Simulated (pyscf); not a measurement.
PySCF, gas phase, ωB97X-D3(BJ)/def2-SVP geometries.

Q: Estimate the classical barrier height and the reaction energy of `[OH][CH2][CH2][La]([OH])[OH]` → `[CH3][CH2][O][La]([OH])[OH]` at ωB97M-D3(BJ)/def2-TZVP. The step runs on the singlet surface, breaks C–La, H–O and forms La–O, C–H; take the reactant's lowest minimum found as zero.

A: ΔE‡ = 31.6 kcal/mol, ΔE = -29.4 kcal/mol. Zero-point energy shifts the barrier by -2.0 kcal/mol. It is a concerted two-bond exchange, with an imaginary mode of 1648i cm⁻¹. What is counted as formed (La–O) is already present as a longer contact in the reactant, within the same molecule. At the saddle there is also a short H–La contact that neither side keeps. HO–CH₂–CH₂–La(OH)–OH is closed into a ring by a dative La–O contact, which also brings the carbon of the C–OH group near La. This is the saddle that the search found; another between the same sides may lie lower. Elements past Kr carry the def2 core potentials, without spin-orbit coupling.
